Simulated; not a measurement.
Reactions of `C#C[SiH3]`.

Isolated molecules relaxed with PBE0-D4/def2-TZVP; ΔE leaves out vibrations. CCSD(T)/CBS adds triple-zeta CCSD(T) − MP2 to the extrapolated MP2 energy (def2 sets, frozen cores). This one scheme is used for every species, atoms too. Functionals use def2-TZVPP. No spin–orbit coupling; open shells (•) take unrestricted orbitals. For Ge outer-core shells are correlated without core-valence functions, so the limit isn't a true one: a few kJ/mol of doubt a bond, and 10 to 20 or more in all where bonds break to atoms. Scalar relativity is left out up to krypton. Each species was taken in one conformer, which may not be the lowest.

| reaction | CCSD(T)/CBS(def2) (kJ/mol) |
| --- | --- |
| `C#C[SiH3]` + `O=C[SiH](O)Cl` → `O=C([SiH3])[SiH](O)Cl` + `C#C` | 52 |
| `C#C[SiH3]` + `OC(F)F` → `FC(F)O[SiH3]` + `C#C` | -44 |
| `C#C[SiH3]` + `CC(O)O` → `C#COC(C)O` + SiH₄ | 131 |
| `C#C[SiH3]` + `N[SiH2][SiH2]Cl` → `[SiH3]N[SiH2][SiH2]Cl` + `C#C` | ? |
| `C#C[SiH3]` + `BN[SiH2]Cl` → `BN([SiH3])[SiH2]Cl` + `C#C` | ? |
| `C#C[SiH3]` + `NBS` → `[SiH3]NBS` + `C#C` | -8 |
| `C#C[SiH3]` + `C=CN[SiH2]Cl` → `C=CN([SiH3])[SiH2]Cl` + `C#C` | -3 |
| `C#C[SiH3]` + `[OH][GeH2][SiH3]` → `C#C[O][GeH2][SiH3]` + SiH₄ | ? |
| `C#C[SiH3]` + H• → `C#C[SiH2]`• + H₂ | -56 |

Task: Fill in the missing values. (Best estimate.)

Result: Computed: `C#C[SiH3]` + `N[SiH2][SiH2]Cl` → `[SiH3]N[SiH2][SiH2]Cl` + `C#C`: -18.0 kJ/mol; `C#C[SiH3]` + `BN[SiH2]Cl` → `BN([SiH3])[SiH2]Cl` + `C#C`: -5.5 kJ/mol; `C#C[SiH3]` + `[OH][GeH2][SiH3]` → `C#C[O][GeH2][SiH3]` + SiH₄: +112.0 kJ/mol.

Largest T1 diagnostic: 0.030, for `C#C[SiH2]`•, so its coupled-cluster energy is less sure.

Wall-clock times of runs on species here (2 to 14 atoms): PBE0-D4/def2-TZVPP single point (21 runs), 0.05 to 10 s each on 2 to 4 threads, plus one NVIDIA H100 GPU for one of the runs; PBE0-D4/def2-TZVP vibrational analysis (20 runs), 0.15 s to 6.3 min each on 2 to 4 threads. They ran on various AMD EPYC, Arm Neoverse and Intel Xeon processors (where recorded). Some hosts and some GPUs were shared, and the program was a development build.
